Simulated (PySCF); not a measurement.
C$_{3}$H$_{3}$, charge +1, singlet, at a GFN2-xTB geometry (a state made from the parent by changing its charge), atoms displaced at random by about 0.03 Å a coordinate. Base run: TPSS/cc-pVDZ, gradient in PySCF.

The PySCF input:
```python
from pyscf import gto, scf, dft

mol = gto.M(
    atom='''
C     1.321803   -0.176644    0.160045
C     0.057675    0.027795   -0.017013
C    -1.186516    0.125518   -0.142491
H     2.393414   -0.334542    0.334758
H    -1.607142    0.985239   -0.709361
H    -1.922095   -0.541796    0.297615
''',
    basis='cc-pvdz',
    charge=1,
    spin=0,
    verbose=4,
)

mf = dft.RKS(mol)
mf.xc = 'tpss'
mf.kernel()
g = mf.nuc_grad_method()
grad = g.kernel()
```

The coordinate followed is y of atom 5.

Each row names what was changed in the base input (with any setting that the change needs).

```tsv
change	dE/dx (Eh/bohr)	net force (Eh/bohr)
base	0.004522	0.000006
finite difference step (bohr) = 1e-3; conv_tol = 1e-11	0.004519	-
conv_tol = 1e-11	0.004522	0.000006
grids.level = 1; grid_response = on	0.004525	0.000000
finite difference step (bohr) = 0.2; conv_tol = 1e-11	0.002241	-
grids.level = 0; grid_response = off	0.003903	0.003608
grid_response = on	0.004519	0.000000
density fitting = on; auxbasis_response = off	0.004514	0.000200
grids.level = 0; grid_response = on	0.003452	0.000000
finite difference step (bohr) = 1e-5; conv_tol = 1e-11	0.004519	-
density fitting = on	0.004518	0.000006
grids.level = 5; grid_response = off	0.004521	0.000002
```

The net force is zero for an exact gradient.
